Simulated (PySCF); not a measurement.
## One change to the structure, seen by NMR

Starting compound: SMILES C=C(C)[C@@H]1[SiH2][C@H]1OC, C6H12OSi.

¹H NMR (400 MHz, computed): δ 4.72 (br s, 1H), 4.06 (br s, 1H), 3.90 (m, 1H), 3.42 (s, 3H), 3.25 (m, 1H), 2.68 (m, 1H), 2.12 (s, 3H), 1.24 (m, 1H). ¹³C{¹H} NMR (computed): δ 157.7 (C), 106.7 (CH2), 71.6 (CH), 60.6 (CH3), 28.7 (CH3), 25.3 (CH).

[PySCF 2.14.0 with density-fitted response routines: geometry from GFN2-xTB; σ from GIAO-PBE0/pcSseg-1; gas phase; equivalent nuclei averaged; no relativistic terms; one computed conformer]

Chemical shifts δ = σref − σ; ¹H, ¹³C vs TMS, all at this level. Where no couplings were computed, multiplicities follow the n + 1 count of equivalent neighbours, and m marks all less simple cases (inequivalent or close neighbours, rings, F or P nearby). Shifts are as computed. Against solution values, carbons near 30 ppm lie about +3 ppm off and those near 130 ppm about +5 ppm. Of 1211 compounds with measured shifts, 218 miss one by over three times the rms of a fit or turn the order of signals round; such compounds aren't used in these exercises.

Task: What are the spectra after this edit: SiH2 inserted into a O-C bond, giving `C=C(C)[C@@H]1[SiH2][C@H]1O[SiH2]C`?

Result: ¹H NMR (400 MHz, computed): δ 5.13 (m, 1H), 4.83 (m, 1H), 4.77 (br s, 1H), 4.22 (m, 1H), 4.07 (br s, 1H), 3.36 (m, 1H), 2.71 (m, 1H), 2.11 (s, 3H), 1.16 (m, 1H), 0.25 (m, 3H). ¹³C{¹H} NMR (computed): δ 157.8 (C), 106.8 (CH2), 64.8 (CH), 29.7 (CH3), 28.5 (CH), -1.2 (CH3).

Task: What are the spectra after this edit: O inserted into a C-C bond, giving `C=C(C)O[C@@H]1[SiH2][C@H]1OC`?

Result: ¹H NMR (400 MHz, computed): δ 4.44 (m, 1H), 4.29 (m, 1H), 4.11 (m, 1H), 3.76 (m, 1H), 3.46 (s, 3H), 2.87 (m, 1H), 2.83 (m, 1H), 1.87 (s, 3H). ¹³C{¹H} NMR (computed): δ 168.9 (C), 89.2 (CH2), 71.2 (CH), 62.4 (CH3), 60.7 (CH), 24.3 (CH3).

Timing: 3 timed runs behind this (PBE0/pcSseg-1 NMR shielding; inputs of 20 to 23 atoms) took 1.8 to 3.1 min of wall time each, on one thread of Intel Xeon at 2.5 GHz. The hosts were shared with other jobs, which can slow a run.
